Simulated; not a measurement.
Results at the PBE0-D4/def2-TZVP geometry: HOMO energy (ωB97M-V/def2-TZVPP) -8.77 eV; HOMO energy (PBE0/def2-TZVPP) -6.64 eV; LUMO energy (PBE0/def2-TZVPP) -1.50 eV.

Each molecule was computed in one conformer, which needn't be the lowest.

Question: Which molecule gave them?
A. `C[S][Zr]([OH])([S]C)[S]C`
B. `[OH][Zr]([OH])([OH])[SeH]`
C. `[OH][Zr]([OH])([F])[SeH]`
D. `CC[N](C)[Zr]([OH])([Cl])[Cl]`

Answer: A. The others give `CC[N](C)[Zr]([OH])([Cl])[Cl]`: -9.22, -7.00, -1.15; `[OH][Zr]([OH])([F])[SeH]`: -9.03, -6.93, -0.92; `[OH][Zr]([OH])([OH])[SeH]`: -8.65, -6.55, -0.54.

Wall times of runs on species here: PBE0-D4/def2-TZVP vibrational analysis (2 runs), 2.7 to 3 min each. They ran on 4 threads of Arm Neoverse V1. Shared hosts; development build.
